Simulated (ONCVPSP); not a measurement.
mendelevium (Md): one change to an ONCV potential, before and after

```json
{
 "Element": "mendelevium",
 "Generator": "ONCVPSP 4.0.1",
 "Type": "optimised norm-conserving Vanderbilt (ONCV)",
 "Functional": "PBE",
 "Relativity": "scalar-relativistic",
 "Frozen core": "[Xe] 4f14 5d10",
 "Valence charge": "23",
 "Reference configuration": "5f13 6s2 6p6 (charge +2)",
 "Partial waves": "6s: rc 2.05 bohr, ncon 3, nbas 8, qcut 7 1/bohr, 2 projectors, debl 2.7 Ha; 6p: rc 1.50 bohr, ncon 3, nbas 8, qcut 4.9 1/bohr, 1 projector; d scattering state at 0.18 Ha: rc 1.80 bohr, ncon 4, nbas 9, qcut 6.2 1/bohr, 2 projectors, debl 3.4 Ha; 5f: rc 0.95 bohr, ncon 4, nbas 8, qcut 10.6 1/bohr, 2 projectors, debl 1.8 Ha",
 "Local potential": "polynomial inside 0.90 bohr (lpopt 5, dvloc0 6 Ha)",
 "Core correction": "Teter function, fcfact 5.75, rcfact 1.7"
}
```

In the s channel the program set the typed energies aside and used -2.832, 0.050 Ha. In the d channel the program set the typed energies aside and used 0.050, 3.450 Ha.

Change: reference 5f13 6s2 6p6 7s1.5 7p0.5; waves 6s+7s: rc 2.05 bohr, ncon 3, nbas 8, qcut 7 1/bohr, 2 projectors; 6p+7p: rc 1.50 bohr, ncon 3, nbas 8, qcut 4.9 1/bohr, 2 projectors. In the d channel the program set the typed energies aside and used 0.050, 3.450 Ha.

Cutoffs: the cutoffs (Ha) at which the residual kinetic energy of the hardest occupied pseudo-wave falls to 1 and 0.1 mHa per electron; they do not see the model core or the augmentation charge, which bear on the density cutoff. Errors are all-electron minus pseudo energies relative to the spin-unpolarised reference configuration.

**Question.** What does the change do?

**Answer.** The potential gets neither clearly harder nor softer (280 Ha and 318 Ha → 280 Ha and 318 Ha); both files keep a bound ghost (p, s); the number of tests with a reliable result goes from 3 to 4; the range in which the p phases agree widens (upper end 2.9 → at the end of the scan).

```csv
quantity,base,changed
"cutoff, loose",280 Ha,280 Ha
"cutoff, tight",318 Ha,318 Ha
loose cutoff by channel,"s 15 Ha, p 64 Ha, f 280 Ha","s 15 Ha, p 64 Ha, f 280 Ha"
bound ghosts,"s, p","s, p"
GHOST(+) flags under 300 eV,d at 107.9 eV,d at 105.5 eV
tests with a reliable result,3 of 4,4 of 4
s: phases at 2.09 bohr within 0.05 rad from the reference energy up to (Ha; the scan ends near 5),to the end of the scan,to the end of the scan
p: phases at 1.52 bohr within 0.05 rad from the reference energy up to (Ha; the scan ends near 5),2.9,to the end of the scan
d: phases at 1.83 bohr within 0.05 rad from the reference energy up to (Ha; the scan ends near 5),n/a,3.9
f: phases at 0.96 bohr within 0.05 rad from the reference energy up to (Ha; the scan ends near 5),to the end of the scan,to the end of the scan
"rms error of d²Exc/dni dnj with the model core, mHa",4.70,2.80
```

 A true bound ghost makes a file unfit for plane-wave use even where its test errors are small: the radial tests pick states by their node count and pass the ghost by.

Timing: of two timed runs behind this, the shorter took 7.7 s of wall time and the longer 10 s, on one thread (processor not recorded).
